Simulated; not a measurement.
Reactions of `C[Si](C)(C)CBCl`.

Isolated molecules relaxed with PBE0-D4/def2-TZVP; ΔE leaves out vibrations. CCSD(T)/CBS adds triple-zeta CCSD(T) − MP2 to the extrapolated MP2 energy (def2 sets, frozen cores). This one scheme is used for every species. DFT in def2-TZVPP. For Br, Ge, Li, Se outer-core shells are correlated without core-valence functions, which leaves a few kJ/mol of doubt a bond. Scalar relativity is left out up to krypton. Each species was taken in one conformer, which may not be the lowest.

```csv
reaction,CCSD(T)/CBS(def2) (kJ/mol)
`C[Si](C)(C)CBCl` + `C[SiH](F)F` → `C[Si](C)(C)C[Si](C)(F)F` + `BCl`,10
`C[Si](C)(C)CBCl` + HBr → `ClBBr` + tetramethylsilane,?
`C[Si](C)(C)CBCl` + H₂O → trimethylsilanol + `CBCl`,?
`C[Si](C)(C)CBCl` + `C[SeH]` → `C[Se]BCl` + tetramethylsilane,?
`C[Si](C)(C)CBCl` + `[Li][OH]` → `[Li][O][Si](C)(C)C` + `CBCl`,-118
`C[Si](C)(C)CBCl` + `C[Si](F)(F)C=O` → `O=CBCl` + `C[Si](C)(C)C[Si](C)(F)F`,-1
`C[Si](C)(C)CBCl` + `[OH][GeH3]` → trimethylsilane + `ClBC[O][GeH3]`,130
`C[Si](C)(C)CBCl` + NH₃ → `NCBCl` + trimethylsilane,112
`C[Si](C)(C)CBCl` + `[BH2][GeH2][O]C` → `BBCl` + `C[O][GeH2][CH2][Si](C)(C)C`,26
`C[Si](C)(C)CBCl` + `OBF` → `C[Si](C)(C)OBF` + `CBCl`,-89
```

(1) Fill in the missing values. (An estimate is asked.)

Largest T1 diagnostic: 0.016, for `O=CBCl`.

Results:

(1) The program gave: `C[Si](C)(C)CBCl` + HBr → `ClBBr` + tetramethylsilane: -49.3 kJ/mol; `C[Si](C)(C)CBCl` + H₂O → trimethylsilanol + `CBCl`: -78.7 kJ/mol; `C[Si](C)(C)CBCl` + `C[SeH]` → `C[Se]BCl` + tetramethylsilane: -53.6 kJ/mol.

Wall times of runs on species here (2 to 24 atoms): PBE0-D4/def2-TZVPP single point (26 runs), 0.2 to 9 s each on 2 to 6 threads, plus one NVIDIA H100 GPU for 6 of the runs; PBE0-D4/def2-TZVP vibrational analysis (18 runs), 0.8 s to 4.1 min each on 2 to 4 threads, plus one NVIDIA H100 GPU for 2 of the runs. They ran on various AMD EPYC, Arm Neoverse and Intel Xeon processors (where recorded). Some hosts and some GPUs were shared with other jobs. The program was a development build.
